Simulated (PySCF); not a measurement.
Isomers of C4H8Si, mass 84.040 u with the commonest isotopes. Theory: PySCF, PBE0-D3(BJ)/def2-SVP geometry optimisation, gas phase. One conformer each, none proved a minimum here; rigid rotors.

Question: Order these by out-of-plane moment Σ m c² = (Ia + Ib − Ic)/2, largest first.
A. `[CH2:1]=[CH:2][SiH:3]1[CH2:4][CH2:5]1` with C1–C2–Si3–C4 -27°
B. `[CH2:1]=[CH:2][C@H:3]1[CH2:4][SiH2:5]1` with C1–C2–C3–C4 0°
C. `C1=CC[SiH2]C1`
D. `[CH:1]#[C:2][SiH2:3][CH2:4][CH3:5]` with C2–Si3–C4–C5 58°
E. `[SiH3:1][CH2:2][C:3]1=[CH:4][CH2:5]1` with Si1–C2–C3–C4 -101°

Answer: B (25.59 u·Å²), A (20.63 u·Å²), E (19.90 u·Å²), D (11.73 u·Å²), C (6.08 u·Å²).

Question: Order these by radius of gyration √(Σ m r²/M), smallest first.
A. `CC#CC[SiH3]`
B. `[CH:1]#[C:2][SiH2:3][CH2:4][CH3:5]` with C2–Si3–C4–C5 58°
C. `C1=CC[SiH2]C1`
D. `[CH2:1]=[CH:2][SiH:3]1[CH2:4][CH2:5]1` with C1–C2–Si3–C4 -27°

Answer: C (1.508 Å), D (1.659 Å), B (1.821 Å), A (2.100 Å).

Question: Order these by rotational constant C, smallest first.
A. `[CH:1]#[C:2][SiH2:3][CH2:4][CH3:5]` with C2–Si3–C4–C5 58°
B. `[CH2:1]=[CH:2][C@H:3]1[CH2:4][SiH2:5]1` with C1–C2–C3–C4 0°
C. `CC#CC[SiH3]`
D. `[CH2:1]=[CH:2][SiH:3]1[CH2:4][CH2:5]1` with C1–C2–Si3–C4 -27°
E. `[SiH3:1][CH2:2][C:3]1=[CH:4][CH2:5]1` with Si1–C2–C3–C4 -101°
F. `C1C=CC[SiH2]1`

Answer: C (1387 MHz), A (1894 MHz), E (1965 MHz), D (2399 MHz), B (2472 MHz), F (2730 MHz).

| SMILES | point group | Ia (u·Å²) | Ib (u·Å²) | Ic (u·Å²) | κ | μa (D) | μb (D) | μc (D) |
| --- | --- | --- | --- | --- | --- | --- | --- | --- |
| C#C[SiH2]CC | C1 | 83.85 | 206.47 | 266.86 | -0.73 | 0.44 | 0.63 | 0.32 |
| C1=CC[SiH2]C1 | C2v | 85.26 | 112.03 | 185.13 | 0.11 | 0.35 | 0.00 | 0.01 |
| [SiH3]CC1=CC1 | C1 | 51.47 | 245.48 | 257.14 | -0.98 | 0.42 | 0.79 | 0.09 |
| CC#CC[SiH3] | – | 40.61 | 336.14 | 364.43 | -0.98 | 0.46 | 0.26 | 0.00 |
| C=C[SiH]1CC1 | – | 65.70 | 186.21 | 210.64 | -0.88 | 0.55 | 0.16 | 0.01 |
| C=C[C@H]1C[SiH2]1 | C1 | 62.04 | 193.55 | 204.40 | -0.95 | 0.67 | 0.04 | 0.23 |
| CC#C[SiH2]C | Cs | 41.77 | 331.56 | 361.03 | -0.98 | 1.07 | 0.96 | 0.00 |

Run times: 7 timed runs behind this (PBE0-D3(BJ)/def2-SVP geometry optimisation; inputs of 13 atoms) needed 28 to 70 s of wall time each (median 33 s), on one thread of various Arm Neoverse processors (where recorded). Some hosts were shared with other jobs.
